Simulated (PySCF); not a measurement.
## Assignment exercise: C₃H₇FN₂Si₂

Geometry:
```
atom   x (Å)   y (Å)   z (Å)
  N1   1.104   3.273   0.414
  C2   1.388   2.160   0.337
  C3   1.846   0.843   0.259
  C4   1.131  -0.282   0.083
  N5  -0.219  -0.438  -0.067
 Si6  -1.330   0.939  -0.044
 Si7  -0.876  -2.041  -0.280
  F8   0.362  -3.062  -0.259
  H9   2.920   0.750   0.358
 H10   1.692  -1.207   0.053
 H11  -1.003   1.792  -1.178
 H12  -2.637   0.308  -0.231
 H13  -1.244   1.557   1.272
 H14  -1.687  -2.408   0.866
 H15  -1.452  -2.173  -1.605
```

PySCF 2.14.0 with density-fitted response routines calculation with GFN2-xTB geometry and σ from GIAO-PBE0/pcSseg-1; in vacuum, fast rotation and ring inversion assumed for equivalent nuclei, relativity neglected, single conformer.

δ = σ(ref) − σ, references computed at the same level: 13C (σref 186.93) and 1H (σref 31.72) against TMS.

Q: Assign these signals to the numbered atoms. 13C{1H} NMR (computed): δ 154.0, 125.9, 76.3.

A: 
| δ (ppm) | atoms | environment | reason |
| --- | --- | --- | --- |
| 154.0 | C4 | alkene carbon bearing nitrogen | an sp2 carbon further deshielded by the attached heteroatom |
| 125.9 | C2 | nitrile carbon | this is the usual window of a C≡N carbon, which has no attached hydrogen |
| 76.3 | C3 | β carbon of an enol-ether or enamine type C=C | the O or N lone pair pushes π density onto this β carbon and shields it |

Q: Assign these signals to the numbered atoms. 1H NMR (500 MHz, computed): δ 6.64 (m, 1H), 5.17 (s, 3H), 5.12 (m, 2H), 4.50 (d, 1H).

A: 
6.64 → H10, hydrogen on an alkene carbon bearing nitrogen: olefinic region
5.17 → H11/H12/H13, hydrogen on a silicon bonded to N
5.12 → H14/H15, hydrogen on a silicon bonded to F, N
4.50 → H9, hydrogen on a β carbon of an enol-ether or enamine type C=C: lone-pair donation from O or N shields it, upfield of ordinary alkene protons

H11/H12/H13 and H14/H15 lie closer than the usual error of such a calculation, so a measured spectrum could show them in the other order.

Splittings by 19F in the carbon and heteronuclear signals aren't shown, as no couplings were computed. Shifts are as computed. Against solution values, carbons near 30 ppm lie about +3 ppm off and those near 130 ppm about +5 ppm. Of 1211 compounds with measured shifts, 218 miss one by over three times the rms of a fit or turn the order of signals round; such compounds aren't used in these exercises. No couplings were computed; multiplicities are counted from neighbouring protons, with m where these are inequivalent, close in shift, in a saturated or five-membered ring or joined by F or P, and br s for small geminal =CH2 splittings.

The PBE0/pcSseg-1 NMR shielding run behind this (15 atoms in its input) took 39 s of wall time on one thread of Intel Xeon Platinum 8375C, with a peak memory of 0.88 GiB. The host was shared, so the time is rough.
